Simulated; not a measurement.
Starting geometry of a relaxation: H7Si3 (intended: SMILES [SiH3][SiH][SiH3]), torsions set: Si1-Si2-Si3-H8 = 0 deg, H4-Si1-Si2-Si3 = 180 deg.

```xyz
10

Si     1.7640    -0.3790     0.9572
Si    -0.2153    -0.8892    -0.0852
Si    -1.5455     0.6782    -1.1001
H      2.5273    -1.4746     1.5719
H      1.4766     0.5662     2.0427
H      2.7000     0.2911     0.0435
H     -1.0060    -1.8776     0.6831
H     -1.1061     2.0748    -1.0799
H     -2.8949     0.6847    -0.5175
H     -1.6998     0.3256    -2.5158
```
Charge 0, spin multiplicity 2.

Task: Describe the outcome of relaxing it with B3LYP (VWN5)/def2-TZVP, unrestricted.

Result: After 20 energy evaluations the energy has fallen by 3.32 kcal/mol and the intended bonds are there. The end point (Cs): minimum. The set torsions now read 50, -171°.

Final geometry:
Bond lengths (Å): Si1–Si2 2.339, Si1–H4 1.484, Si1–H5 1.487, Si1–H6 1.483, Si2–Si3 2.339, Si2–H7 1.489, Si3–H8 1.483, Si3–H9 1.487, Si3–H10 1.484; angles (°): Si2–Si1–H4 109.6, Si2–Si1–H5 112.5, Si2–Si1–H6 109.1, H4–Si1–H5 108.3, H4–Si1–H6 108.9, H5–Si1–H6 108.3, Si1–Si2–Si3 118.7, Si1–Si2–H7 112.3, Si3–Si2–H7 112.3, Si2–Si3–H8 109.1, Si2–Si3–H9 112.4, Si2–Si3–H10 109.7, H8–Si3–H9 108.4, H8–Si3–H10 108.9, H9–Si3–H10 108.2.

At the end point <S²> = 0.75. Bonds are judged by distance (1.2 times the sum of covalent radii, 1.32 for bridging hydrogen, 1.5 where pieces are held stiffly; atoms across a flat four-ring of two O, N, S or halogen bridges, and doubly bridged s-block atoms, are not joined).
